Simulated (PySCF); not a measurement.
**Dipole moment and polarisability of TiCp*(NH2)3**

Species: TiCp*(NH2)3, C10H21N3Ti (singlet state).
Structure used (PBE0-D3(BJ)/def2-SVP), in Å, numbered top down from 1:
```xyz
35
C10H21N3Ti angstrom
Ti     0.0010    0.0813   -1.2375
C     -0.9890    2.4569    1.0191
C     -0.4394    1.0777    0.8697
C     -1.2181   -0.1167    0.7866
C     -2.7112   -0.1615    0.7458
C     -0.3253   -1.2179    0.7381
C     -0.6828   -2.6663    0.7112
C      1.0045   -0.7061    0.7622
C      2.2474   -1.5343    0.7419
C      0.9317    0.7116    0.8698
C      2.0890    1.6489    0.9723
H     -1.1352    2.7141    2.0819
H     -1.9648    2.5547    0.5217
H     -0.3155    3.2158    0.5932
H     -3.0792   -1.1589    0.4679
H     -3.1043    0.5530    0.0067
H     -3.1506    0.0896    1.7258
H     -0.0556   -3.2216   -0.0008
H     -0.5515   -3.1227    1.7069
H     -1.7316   -2.8228    0.4209
H      2.1654   -2.3742    0.0357
H      2.4617   -1.9615    1.7365
H      3.1265   -0.9397    0.4541
H      2.9614    1.2752    0.4193
H      2.3926    1.7938    2.0231
H      1.8443    2.6379    0.5597
N      1.7215    0.2775   -2.0092
H      2.6215   -0.0502   -1.6714
H      1.8613    0.9314   -2.7745
N     -0.9893    1.5210   -1.9772
H     -1.1527    2.4577   -1.6209
H     -1.5976    1.3435   -2.7715
N     -0.7143   -1.4189   -2.1492
H     -0.2142   -1.8088   -2.9432
H     -1.4523   -2.0562   -1.8655
```

Level: wB97X-D/def2-SVPD (PySCF), static field, nuclei fixed, core orbitals frozen in the response. The polarisability tensor in these axes (au):

```
x   181.58  -1.33   0.56
y    -1.33 181.84   1.21
z     0.56   1.21 164.44
```

What are the eigenvalues, a third of the trace, and Δα (Δα² = ½Σ(αi − αj)² over the three pairs)?

Principal values 164.33, 180.47 and 183.07 au; mean 175.95 au = 26.07 Å³ = 29.01 × 10⁻⁴⁰ C²·m²/J; Δα = 17.58 au (10 % of the mean).

What is the dipole moment, and where does it point?

(0.02, -0.12, 0.99) D, 0.99 D in size, pointing from the negative to the positive side. Measured along this direction, the outermost atoms are H32 at the negative end and H19 and H22 at the positive end.

Traceless (Buckingham) quadrupole moment about the centre of nuclear charge: eigenvalues?

-7.29, 3.52, 3.77 D·Å. The values depend on the origin, since the dipole doesn't vanish. The electronic extent ⟨r²⟩ about the same centre is 2787 bohr², a root-mean-square distance of 2.51 Å for the 124 electrons.

Find the Langevin capture rate constant for H3+ (3.023 u) meeting this molecule (231.121 u), k = 2.342 × 10⁻⁹ cm³/s × √(α in Å³ / reduced mass in u).

The reduced mass is 2.98 u, so k = 6.92 × 10⁻⁹ cm³/s. The formula leaves out the permanent dipole, which adds to the capture rate.

Rayleigh depolarisation ratio (linearly polarised light, static tensor)?

ρ = 3Δα²/(45ᾱ² + 4Δα²) = 927.6/(1393200 + 1236.8) = 0.000665.

Directions of the eigenvectors, and the extent of the frame along each?

Largest value along (-0.66, 0.75, 0.03), where the nuclei span 6.44 Å; middle along (0.75, 0.66, 0.08), 6.28 Å; least along (-0.04, -0.07, 1.00), 4.85 Å. The response follows the extents in order.

In a dilute gas of rigid molecules at 400 K, how does the orientational term μ²/3kT compare with the electronic polarisability?

In Gaussian units μ²/3kT = 5.94 Å³ against 26.07 Å³, a ratio of 0.23; the Debye molar polarisation (4π/3)N_A(α + μ²/3kT) is 80.8 cm³/mol, leaving out the vibrational part.

Geometry: PBE0-D3(BJ)/def2-SVP; no solvent, vibrations or thermal averaging.

Time and hardware: a run of the TDDFT wB97X-D/def2-SVPD calculation behind this (35 atoms in its input) needed 4.6 min of wall time on 2 threads of AMD EPYC 9R45, with a peak memory of 4.3 GiB. The host was shared, so the time is rough.
